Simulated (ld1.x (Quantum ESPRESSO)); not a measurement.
# Mn RRKJ: all-electron and pseudo phase curves

ld1.x (Quantum ESPRESSO) 7.5 input, shortened:

```
&input
   title='Mn', zed=25., rel=1, dft='PBE', iswitch=3,
   config='[Ar] 3d5 4s1 4p0'
 /
 &inputp
   pseudotype=2, tm=.false., rho0=0.001, lloc=-1, rcloc=2.40,
   nlcc=.false.
 /
3
4S  1  0   1.00   0.00  2.45  2.45  0.0
4P  2  1   0.00   0.00  1.05  1.05  0.0
3D  3  2   5.00   0.00  1.05  1.05  0.0
 &test
   configts(1)='3d5 4s1 4p0'
 /
```

The phase is arctan(r·u′/u) with u = r·R(r), unwrapped; energies in Ry, scanned from -3 to 5 Ry. A pole is an energy at which the radial function vanishes at the test radius. The pseudo phase is shifted by a multiple of π to meet the all-electron one at the reference energy, and phase errors are pseudo minus all-electron; the curves can meet again beyond the range given. Levels narrower than the energy grid can be missing from the lists of poles.

```csv
channel,radius (bohr),reference energy (Ry),"poles, all-electron","poles, pseudo",unbroken range about the reference energy with phases within 0.05 rad,phase error 1 Ry above the reference energy (rad)
s,2.65,-0.87,0.94,"0.74, 2.75",below 1.1,-0.013
p,2.65,-0.53,1.90,1.98,below 4.1,+0.006
d,2.65,-1.10,"-0.96, 3.52","-0.96, 4.24",below 0.2,+0.023
```

Note: ghost state, extra bound levels that the all-electron valence spectrum of the same l lacks: p at -47.4 eV. A true bound ghost makes a file unfit for plane-wave use. The 4p radius (1.05 bohr) lies inside the outermost node of the all-electron wave (1.15 bohr), which a nodeless pseudo-wave cannot match soundly.

Phases in the d channel:

| E (Ry) | all-electron | pseudo |
| --- | --- | --- |
| -3.00 | 1.333 | 1.334 |
| -2.52 | 1.304 | 1.306 |
| -2.04 | 1.256 | 1.259 |
| -1.56 | 1.136 | 1.140 |
| -1.08 | -1.232 | -1.232 |
| -0.60 | -1.813 | -1.805 |
| -0.12 | -1.966 | -1.944 |
| 0.36 | -2.193 | -2.127 |
| 0.84 | -2.784 | -2.535 |
| 1.32 | -3.847 | -3.465 |
| 1.80 | -4.335 | -4.156 |
| 2.28 | -4.522 | -4.420 |
| 2.76 | -4.619 | -4.545 |
| 3.24 | -4.683 | -4.619 |
| 3.72 | -4.732 | -4.670 |
| 4.20 | -4.776 | -4.709 |
| 4.68 | -4.822 | -4.743 |

The calculation behind this needed 1.9 s of wall time on one thread (processor not recorded).
